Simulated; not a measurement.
Values are calculated unless marked as measured or tabulated.
Trend from Mn3+ to Bh3+: ionisation energy by Delta-SCF between NIST ground configurations, and size. Level of theory: scalar-relativistic Kohn-Sham, LDA (Slater exchange, Perdew-Wang correlation), spin-polarised, spherical densities, point nucleus; open shells are filled with parallel spins first (spin-orbit coupling, left out, can overturn this in heavy ions) (a radial shooting solver on a logarithmic mesh with Libxc functionals).

| species | configuration | IE (eV) | NIST (eV) | kind | -e(HOMO) (eV) | outermost | <r> outermost (bohr) | r at 0.001 e/bohr^3 (bohr) |
|---|---|---|---|---|---|---|---|---|
| Mn3+ | [Ar] 3d4 | 52.558 | 51.2 | semi-emp. | 43.037 (3d) | 3d | 1.03 | 2.74 |
| Tc3+ | [Kr] 4d4 | 43.335 | 41 | theory | 36.517 (4d) | 4d | 1.51 | 3.25 |
| Re3+ | [Xe] 4f14 5d4 | 40.713 | 39 | theory | 34.463 (5d) | 5d | 1.67 | 3.40 |
| Bh3+ | [Rn] 5f14 6d4 | 37.757 | 37.3 | semi-emp. | 32.189 (6d) | 6d | 1.89 | 3.63 |

Reference values: NIST Atomic Spectra Database (exp. = measured, semi-emp. = semi-empirical, theory = theoretical value adopted there). Open shells are spherical and high-spin; term and fine-structure splittings are not resolved. Spin-orbit splitting is averaged out at the scalar-relativistic level.

Timing: 8 timed runs behind this took 0.17 to 0.52 s of wall time each (median 0.32 s), on one thread (processor not recorded).
